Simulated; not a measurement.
Cl IV, configuration [He] 2s2 2p5.5 3s2 3p2 3d0.5 (fractional occupations, a model configuration).

Calculated with a radial shooting solver on a logarithmic mesh with Libxc functionals: non-relativistic Kohn-Sham, BP86, spin-polarised, spherical densities, point nucleus; open shells are filled with parallel spins first.

Energy parts (hartree):
total: -453.43768
kinetic: 452.98481
electron-nucleus: -1052.51190
Hartree: 172.52864
exchange-correlation: -26.43923

Orbitals (lengths in bohr, moments of r in powers of bohr; <r^-3> diverges for s and p1/2):
orbital,occ.,eigenvalue (hartree),<1/r>,<r^-3>
1s up,1,-103.2906,16.56,-
1s down,1,-103.2345,16.56,-
2s up,1,-11.39516,3.332,-
2s down,1,-11.30577,3.326,-
2p up,3,-9.26867,3.252,104.8
2p down,2.5,-9.16371,3.246,104.4
3s up,1,-2.31378,1.022,-
3s down,1,-2.17463,1.015,-
3p up,2,-1.80371,0.9310,12.09
3p down,0,-1.66984,0.9195,11.85
3d up,0.5,-1.06572,0.7332,0.8966
3d down,0,-0.95249,0.7097,0.8451
4s up,0,-0.77616,0.4285,-
4p up,0,-0.63485,0.3810,2.670

The highest occupied level is 3d up at -29.000 eV. The configuration is held as typed, so some empty levels lie below it. The electron density at the nucleus is 3242 e/bohr^3. The spin density at the nucleus is -0.327 e/bohr^3 (1s -1.043, 2s 0.561, 3s 0.155), a Fermi contact field of -17.1 T.

The run behind this took 0.15 s (wall time) on one thread (processor not recorded).
